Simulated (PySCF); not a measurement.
# AcP: from constants to spectrum

RHF-CCSD(T) constants of AcP, singlet, about 0.1 electrons in the 5f shell (Mulliken) (basis Ac ANO-RCC-VDZP, P ANO-RCC-VDZP; spin-free X2C with a Gaussian nucleus; PySCF 2.14; masses 227.0277 and 30.9738 u):

```
ωe                     : 369.4 cm⁻¹
ωexe                   : 1.34 cm⁻¹
Be                     : 0.092372 cm⁻¹
αe                     : 0.000311 cm⁻¹
D (centrifugal)        : 2.31e-08 cm⁻¹
De to Ac (6d1 7s2) + P : 2.43 eV
```

Q: Give the vibrational terms G(v) and spacings up to v = 3.

A: G(v) = ωe(v+½) − ωexe(v+½)².

```tsv
v	G(v) (cm⁻¹)	G(v) − G(v−1)	Bv (cm⁻¹)
0	184		0.09222
1	551	367	0.09191
2	915	364	0.09159
3	1276	361	0.09128
```

A state of this spin cannot dissociate to the ground-state fragments, so its own limit lies higher than the one that De refers to.

Correlated steps freeze 39 core orbitals. Correlated levels converge slowly with the basis: in double zeta they bind strong bonds too weakly, by up to about 1 eV, and carry superposition errors of some tenths. Spin–orbit coupling is left out, which matters for elements this heavy, above all for dissociation energies. Where the molecule has an RHF reference, its open-shell atoms are computed with UHF. The CCSD T1 diagnostic is raised, a sign that a single reference may not be enough here.
